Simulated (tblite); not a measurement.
C6H7ClO2.
Z-matrix (Å and degrees, GFN2-xTB geometry), rows numbered from 1:
```
C 
C   1  1.3282
C   2  1.4658  1  123.80
C   3  1.3671  2  117.71  1   172.98
C   4  1.4305  3  129.65  2   169.25
O   5  1.1946  4  131.69  3   -22.99
Cl  5  1.7971  4  110.28  3   161.21
O   3  1.3296  2  112.69  1    -4.53
C   8  1.4124  3  121.83  2   164.89
H   1  1.0764  2  121.32  3    -0.79
H   1  1.0759  2  121.55  3   179.12
H   2  1.0796  1  120.87  3  -179.37
H   4  1.0792  3  116.01  2    -8.03
H   9  1.0892  8  105.43  3  -167.32
H   9  1.0917  8  112.16  3    72.99
H   9  1.0935  8  110.64  3   -48.55
```

All values are computed: GFN2-xTB (tblite) harmonic vibrations without scaling, gas phase. Errors from tens to a few hundred cm⁻¹ against measured bands are possible. One conformer, not necessarily the lowest.

Harmonic wavenumbers (cm⁻¹): 54.1, 60.4, 111.6, 171.5, 175.6, 205.5, 261.7, 289.1, 295.6, 419.8, 452.4, 483.6, 581.3, 616.9, 710.1, 734.6, 796.4, 875.8, 905.0, 985.6, 1005.3, 1070.2, 1107.0, 1116.9, 1164.6, 1191.4, 1289.1, 1356.7, 1385.3, 1405.3, 1448.9, 1457.9, 1567.9, 1655.3, 1783.7, 2963.9, 2986.8, 3025.2, 3088.9, 3099.6, 3115.5, 3148.0.

A = 2546, B = 768.6, C = 617.1 MHz; mass 146.013 u (most abundant isotopes); point group C1, symmetry number 1.

Q: What is the zero-point energy?

A: Half the sum of the wavenumbers: 25310 cm⁻¹ = 72.36 kcal/mol.

Q: What is S at 200 K and 1 bar for an ideal gas of classical rigid rotors and harmonic oscillators?

A: Translation 38.89, rotation 28.78, vibration 19.02: S = 86.7 cal/(mol K).

Q: And Cp and H(200 K) − H(0)?

A: Cp = 28.36 cal/(mol K), of which vibrations give 20.41 (their classical limit is 42 R = 83.5); H(200 K) − H(0) = 3.68 kcal/mol without the zero-point energy, 2.10 from vibrations.

Q: Blend soft modes into free rotors: weight 1/[1 + (100 cm⁻¹/ν̃)⁴] for the oscillator and the rest for a rotor with moment μB/(μ + B), μ = h/(8π²ν), B = 10⁻⁴⁴ kg m². What vibrational entropy results?

A: 17.71 cal/(mol K) in place of 19.02, which changes −T·S at 200 K by +0.26 kcal/mol.

Q: How do the functions run with temperature in this model?

A: 
```tsv
T (K)	S (cal/(mol K))	Cp (cal/(mol K))	H − H(0) (kcal/mol)	G − H(0) (kcal/mol)	ln q(vib)
100	70.5	19.0	1.30	-5.75	1.67
300	99.8	36.9	6.95	-22.99	6.89
500	122.3	51.6	15.88	-45.27	11.85
800	149.9	65.4	33.63	-86.25	18.66
1000	165.1	71.2	47.32	-117.78	22.78
```

q(vib) and H(0) count from the zero-point level.

Q: Which modes carry the vibrational entropy at 200 K?

A: 54.1 cm⁻¹: 3.88; 60.4 cm⁻¹: 3.66; 111.6 cm⁻¹: 2.48; 171.5 cm⁻¹: 1.69; 175.6 cm⁻¹: 1.65; 205.5 cm⁻¹: 1.38 cal/(mol K); the other 36 give 4.29 together.

Hindered rotation and anharmonicity are outside this model. Other conformers, if any are populated, would add a mixing term that is left out. The structure is chiral; the term R ln 2 for an equal mix with its mirror image is left out.
